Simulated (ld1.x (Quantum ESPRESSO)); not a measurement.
# Mn (Z = 25): PAW pseudisation with PBEsol, scalar-relativistic reference atom.

Mn (Z = 25), PAW, made with ld1.x (Quantum ESPRESSO) 7.5 (PBEsol, scalar-relativistic). Core [Ne], reference 3s2 3p6 3d5 4s2 4p0. Waves: 3s (bound): rcut 1.15, rcutus 1.20 bohr; 4s (bound): rcut 1.15, rcutus 1.20 bohr; 3p (bound): rcut 1.25, rcutus 1.60 bohr; 4p (bound, empty): rcut 1.25, rcutus 1.60 bohr; 3d (bound): rcut 1.85, rcutus 2.20 bohr; 3d channel at 4.35 Ry: rcut 1.85, rcutus 2.20 bohr. Local part: all-electron potential smoothed inside 1.45 bohr (lloc = -1). Core correction: Bessel-smoothed model core inside 1.05 bohr. Augmentation charge: PSQ, inside the norm-conserving radii.

Results:

* Largest excitation error: -7.6 meV (all-electron minus pseudo) for 3s2 3p6 3d5 4s0 4p0, out of 7 test configurations
* Lowest eigenvalue of the overlap operator: -11.74 (s channel); it is negative, so in a basis up to 400 Ry S is not positive definite and the file is unfit for use
* Density cutoff estimated by the generator: 271 Ry

The ghost test of this file was not conclusive. Its overlap operator is not positive definite in a basis up to 400 Ry (lowest eigenvalue s -11.74), so the file is unfit for use: the generalised eigenproblem breaks down once the basis is large enough, and its test numbers describe a broken file.

Generation and tests took about 6.9 s on one core of a shared server CPU.
